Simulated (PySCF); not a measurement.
Relativistic terms along the 4-electron series

Hartree-Fock calculated with PySCF 2.14 for the closed shells 1s1/2, 2s1/2, each ion in its own even-tempered s, p basis with a Gaussian nucleus. DC is four-component Dirac-Coulomb; Gaunt and Breit enter at first order (for levels, after relaxing the spinors in their mean field); X2C-1e keeps the bare 1/r₁₂; QED is absent.

Interval 2p3/2 − 2p1/2 (empty levels) in eV:

```tsv
ion	bare X2C-1e	screened X2C-1e	DC	DC+Breit	bare/DC+Breit	screened/DC+Breit
Ne⁶⁺	0.2223	0.1778	0.1813	0.1639	1.357	1.085
As²⁹⁺	46.06	43.22	43.60	42.48	1.084	1.017
Rh⁴¹⁺	173.1	165.2	166.4	163.2	1.061	1.012
Ba⁵²⁺	444.0	427.2	430.1	423.4	1.048	1.009
Ho⁶³⁺	974.9	943.2	949.5	936.9	1.041	1.007
Pt⁷⁴⁺	1935	1879	1892	1870	1.035	1.005
Th⁸⁶⁺	3793	3692	3720	3680	1.031	1.003
Db¹⁰¹⁺	8262	8050	8125	8046	1.027	1.001
```

Q: Estimate the missing row, Ti¹⁸⁺.

A: The calculation gives bare X2C-1e 8.062; screened X2C-1e 7.323; DC 7.410; DC+Breit 7.120; bare/DC+Breit 1.132; screened/DC+Breit 1.029.

The bare one-electron operator overshoots most at low Z (ratio 1.36 for Ne⁶⁺, 1.03 for Db¹⁰¹⁺), because the two-electron spin-orbit terms, set mainly by the inner electrons, fall against the nuclear term as σ/Z; here (ratio − 1) × Z is 3.6 for the first ion and 2.8 for the last. From Z = 22 to 105 the DC+Breit interval grows as Z to the power 4.50.

Timing: 9 timed runs behind this needed 48 s to 2.3 min of wall time each (median 1.7 min), on one thread of various Arm Neoverse and Intel Xeon processors. The hosts were shared with other jobs, which can slow a run.
